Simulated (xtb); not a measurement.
C₄H₁₂F₂In₂, singlet, at a GFN2-xTB geometry (such geometries of metal compounds can be far from the true shape); xtb with GFN0-xTB with ALPB(chcl3).

Input for xtb:
```
$ xtb mol.xyz --gfn 0 --alpb chcl3 --json

# file mol.xyz
20

In     1.79035788     0.02237024     0.00445759
In    -1.79104064    -0.02226918    -0.00484948
F     -0.02193029     1.43187492    -0.00111570
C      2.17217917     0.03597530     2.19858615
H      1.95626917    -0.96025016     2.57440356
H      1.48250899     0.76045410     2.62248866
H      3.20046094     0.31195109     2.41309756
C      2.17228352     0.01943389    -2.18983327
H      1.94302895    -0.97601828    -2.55982747
H      3.20421780     0.28028559    -2.40597769
H      1.49241008     0.75052734    -2.61828776
F      0.02157784    -1.43220082     0.00920110
C     -2.18397956    -0.02045152     2.18739551
H     -3.20134597    -0.33560686     2.40053689
H     -2.01096435     0.98841742     2.55161055
H     -1.46755351    -0.71068089     2.62405194
C     -2.15680620    -0.03527045    -2.20189864
H     -1.45667753    -0.75230007    -2.62148869
H     -1.94713002     0.96368677    -2.57416410
H     -3.18065827    -0.32060784    -2.42550740
```

The log (banner, timings and long lists left out):

```
   ID    Z sym.   atoms
    1   49 In     1, 2
    2    9 F      3, 12
    3    6 C      4, 8, 13, 17
    4    1 H      5-7, 9-11, 14-16, 18-20

           -------------------------------------------------
          |                Calculation Setup                |
           -------------------------------------------------

molecular fragmentation (1/2 indicates fragments):
11111111111111112222
# atoms in fragment 1/2:    16     4
 fragment masses (1/2) :      312.74       15.03
CMA distance (Bohr)    :   6.212
constraining FC (au)   :  0.0500

           -------------------------------------------------
          |                 G F N 0 - x T B                 |
           -------------------------------------------------

      * Solvation model:               ALPB
        Solvent                        chcl3
        Parameter file                 internal GFN-FF/ALPB
        Dielectric constant                4.8100E+00
        Reference state                gsolv [1 M gas/solution]
        Free energy shift                  3.3627E-03 Eh       2.1102E+00 kcal/mol
        Temperature                        2.9815E+02 K
        Density                            1.4900E+00 kg/L
        Solvent mass                       1.1938E+02 g/mol
        Interaction kernel             P16
        Born radius scaling (c1)           1.6026E+00
        Born radii integrator          GBOBC
        Born offset                        0.0000E+00 a0       0.0000E+00 AA
        H-bond correction              false
        Ion screening                  false
        Surface tension                    1.0000E-05 Eh       1.5569E+01 dyn/cm
        Grid points                               230 per atom

          ...................................................
          :                      SETUP                      :
          :.................................................:
          :  # basis functions                  68          :
          :  # atomic orbitals                  66          :
          :  # shells                           42          :
          :  # electrons                        48          :
          :  electronic temp.          300.0000000     K    :
          :  accuracy                    1.0000000          :
          :  -> integral cutoff          0.2500000E+02      :
          :  -> integral neglect         0.1000000E-07      :
          ...................................................

         :::::::::::::::::::::::::::::::::::::::::::::::::::::
         ::                     SUMMARY                     ::
         :::::::::::::::::::::::::::::::::::::::::::::::::::::
         :: total energy             -25.473109051709 Eh    ::
         :: total w/o Gsasa/hb       -25.459320409600 Eh    ::
         :: gradient norm              0.016456938900 Eh/a0 ::
         :: HOMO-LUMO gap              2.766610839906 eV    ::
         ::.................................................::
         :: H0 energy                -25.563261674376 Eh    ::
         :: repulsion energy           0.248329555213 Eh    ::
         :: electrostat energy        -0.152363889753 Eh    ::
         :: -> Gsolv                   0.000000000000 Eh    ::
         ::    -> Gsasa               -0.017151390811 Eh    ::
         ::    -> Gshift               0.003362748702 Eh    ::
         :: dispersion energy         -0.005813042793 Eh    ::
         :: short-range corr.         -0.000000000000 Eh    ::
         :: add. restraining           0.000000000000 Eh    ::
         :: total charge              -0.000000000000 e     ::
         :::::::::::::::::::::::::::::::::::::::::::::::::::::

           -------------------------------------------------
          |                Property Printout                |
           -------------------------------------------------

    * Orbital Energies and Occupations

         #    Occupation            Energy/Eh            Energy/eV
[...]
       ...                                ...                  ...
        66                          2.8955985              78.7932
      -------------------------------------------------------------
                  HL-Gap            0.1016711 Eh            2.7666 eV
             Fermi-level            0.0000000 Eh            0.0000 eV

     #   Z          covCN         q      C6AA      α(0)
     1  49 In       3.189     0.409   274.455    31.141
     2  49 In       3.188     0.409   274.457    31.141
     3   9 F        1.198    -0.240    11.697     3.938
     4   6 C        3.620    -0.591    39.659     9.175
     5   1 H        0.926     0.169     1.269     1.762
     6   1 H        0.926     0.172     1.251     1.749
     7   1 H        0.925     0.165     1.296     1.780
     8   6 C        3.620    -0.591    39.653     9.174
     9   1 H        0.926     0.169     1.269     1.761
    10   1 H        0.925     0.165     1.296     1.780
    11   1 H        0.926     0.172     1.252     1.750
    12   9 F        1.198    -0.240    11.697     3.939
    13   6 C        3.620    -0.591    39.649     9.174
    14   1 H        0.925     0.165     1.296     1.780
    15   1 H        0.926     0.169     1.270     1.762
    16   1 H        0.926     0.172     1.251     1.749
    17   6 C        3.620    -0.591    39.647     9.173
    18   1 H        0.926     0.172     1.252     1.749
    19   1 H        0.926     0.169     1.269     1.762
    20   1 H        0.925     0.165     1.296     1.780

 Mol. C6AA /au·bohr⁶  :       6080.716888
 Mol. C8AA /au·bohr⁸  :     371131.935579
 Mol. α(0) /au        :        128.021227

Wiberg/Mayer (AO) data.
largest (>0.10) Wiberg bond orders for each atom

 ---------------------------------------------------------------------------
     #   Z sym  total        # sym  WBO       # sym  WBO       # sym  WBO
 ---------------------------------------------------------------------------
     1  49 In   2.187 --     4 C    0.732     8 C    0.732    12 F    0.317
                             3 F    0.312
     2  49 In   2.186 --    13 C    0.732    17 C    0.732     3 F    0.317
                            12 F    0.312
     3   9 F    0.762 --     2 In   0.317     1 In   0.312
     4   6 C    3.912 --     7 H    0.963     5 H    0.961     6 H    0.960
                             1 In   0.732     8 C    0.240
     5   1 H    0.983 --     4 C    0.961
     6   1 H    0.984 --     4 C    0.960
     7   1 H    0.984 --     4 C    0.963
     8   6 C    3.911 --    10 H    0.963     9 H    0.961    11 H    0.960
                             1 In   0.732     4 C    0.240
     9   1 H    0.983 --     8 C    0.961
    10   1 H    0.984 --     8 C    0.963
    11   1 H    0.983 --     8 C    0.960
    12   9 F    0.761 --     1 In   0.317     2 In   0.312
    13   6 C    3.912 --    14 H    0.963    15 H    0.961    16 H    0.960
                             2 In   0.732    17 C    0.240
    14   1 H    0.984 --    13 C    0.963
    15   1 H    0.983 --    13 C    0.961
    16   1 H    0.983 --    13 C    0.960
    17   6 C    3.911 --    20 H    0.963    19 H    0.961    18 H    0.960
                             2 In   0.732    13 C    0.240
    18   1 H    0.983 --    17 C    0.960
    19   1 H    0.984 --    17 C    0.961
    20   1 H    0.984 --    17 C    0.963
 ---------------------------------------------------------------------------

Topologies differ in total number of bonds
Writing topology from bond orders to xtbtopo.mol

 dipole moment from electron density (au)
     X       Y       Z
  -0.0033   0.0020  -0.0050  total (Debye):    0.016

           -------------------------------------------------
          | TOTAL ENERGY              -25.473109051709 Eh   |
          | GRADIENT NORM               0.016456938900 Eh/α |
          | HOMO-LUMO GAP               2.766610839906 eV   |
           -------------------------------------------------

normal termination of xtb
```
